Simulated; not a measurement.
A set of 12 reactions (isomerisation), with CCSD(T)/CBS values in kJ/mol:

```csv
reaction,ΔE
`[CH3][Al]([SiH3])[CH2]O` → `C[C](O)([AlH2])[SiH3]`,60.9
`C=C(O)OC` → `COC(C)=O`,-107.4
`CC(O)[SiH3]` → `CC[SiH2]O`,-187.3
`[CH3][GeH]([OH])[Cl]` → `[OH][GeH2][CH2]Cl`,166.5
`CCP(C(C)(C)C)C(C)(C)C` → `CC(C)P(C(C)C)C(C)(C)C`,4.5
`CC(C)(C)C(=O)CC=O` → `CCC(=O)/C=C(\O)CC`,-39.7
`FCC(F)(C(F)F)C(F)(F)F` → `FC(F)C(F)(F)CC(F)(F)F`,-57.8
`C1C[SiH2][SiH2]O1` → `CC1(O)[SiH2][SiH2]1`,238.1
`CN(C)N[SiH3]` → `C[SiH](N)CN`,-225.4
`CCCC(C)C` → `CCC(C)(C)C`,-8.7
`FCC(F)(C(F)F)C(F)(F)F` → `FC(F)CC(F)(F)C(F)(F)F`,-49.5
`OC[SiH]1C[SiH2]1` → `C=CO[SiH2][SiH3]`,-138.6
```

Calculated with an electronic-structure code (gas phase, PBE0-D4/def2-TZVP geometries, no zero-point term in ΔE). CCSD(T)/CBS is the MP2 limit (def2-TZVPP, def2-QZVPP) plus CCSD(T) − MP2 in def2-TZVPP, frozen cores. DFT in def2-TZVPP. B3LYP here is the variant with VWN-RPA as its local correlation; programs differ in this. For Ge outer-core shells are correlated without core-valence functions, which leaves a few kJ/mol of doubt a bond. Scalar relativity is left out up to krypton. Each species was taken in one conformer, which may not be the lowest. Close contacts that the SMILES don't draw, and that count in the energies: H···Si 1.64 Å in `OC[SiH]1C[SiH2]1`.

Q: Give the mean, mean absolute and largest difference (level minus CCSD(T)/CBS, kJ/mol) for: B3LYP-D4, ωB97X-V, ωB97M-V, PBE, PBE0, B3LYP, HF/def2-TZVPP, CCSD/def2-TZVPP, CCSD(T)/def2-TZVPP, HF/def2-QZVPP, MP2/def2-QZVPP, HF/CBS(def2), MP2/CBS(def2), CCSD/CBS(def2). (Best estimate.)

A: The calculation gave: 
| level | mean | mean absolute | largest |
| --- | --- | --- | --- |
| B3LYP-D4 | -0.7 | 4.7 | -16.4 |
| ωB97X-V | 0.9 | 3.8 | 13.4 |
| ωB97M-V | 0.9 | 3.3 | 16.8 |
| PBE | 0.1 | 11.8 | -31.4 |
| PBE0 | 0.4 | 8.4 | -26.8 |
| B3LYP | -1.7 | 7.9 | -25.5 |
| HF/def2-TZVPP | -2.2 | 14.7 | -74.3 |
| CCSD/def2-TZVPP | 1.2 | 3.4 | -9.3 |
| CCSD(T)/def2-TZVPP | 1.1 | 2.0 | 5.7 |
| HF/def2-QZVPP | -2.4 | 15.0 | -76.1 |
| MP2/def2-QZVPP | -1.4 | 4.0 | -8.4 |
| HF/CBS(def2) | -2.4 | 15.1 | -76.3 |
| MP2/CBS(def2) | -1.7 | 4.3 | -9.8 |
| CCSD/CBS(def2) | 0.2 | 2.3 | -8.0 |

The largest T1 diagnostic in the set is 0.015, for `CCC(=O)/C=C(\O)CC` (customary mark 0.02).

CCSD(T)/CBS is a level of theory with its own doubt, and the functionals carry their triple-zeta basis error, so these figures describe this set and don't rank the functionals.

Wall-clock times of runs on species here (9 to 34 atoms): PBE0-D4/def2-TZVPP single point (23 runs), 1.3 to 16 s each on 2 to 11 threads, plus one NVIDIA H100 GPU for 9 of the runs; wB97X-V/def2-TZVPP single point (23 runs), 3 to 13 s each on 2 to 11 threads, plus one NVIDIA H100 GPU for 9 of the runs; MP2/def2-QZVPP single point (23 runs), 4.1 to 36 s each on 2 to 11 threads, plus one NVIDIA H100 GPU for 9 of the runs; PBE0-D4/def2-TZVP vibrational analysis (13 runs), 65 s to 3.8 min each on 4 threads, plus one NVIDIA H100 GPU for 3 of the runs. They ran on various AMD EPYC, Arm Neoverse and Intel Xeon processors (where recorded). Some hosts and some GPUs were shared, and the program was a development build.
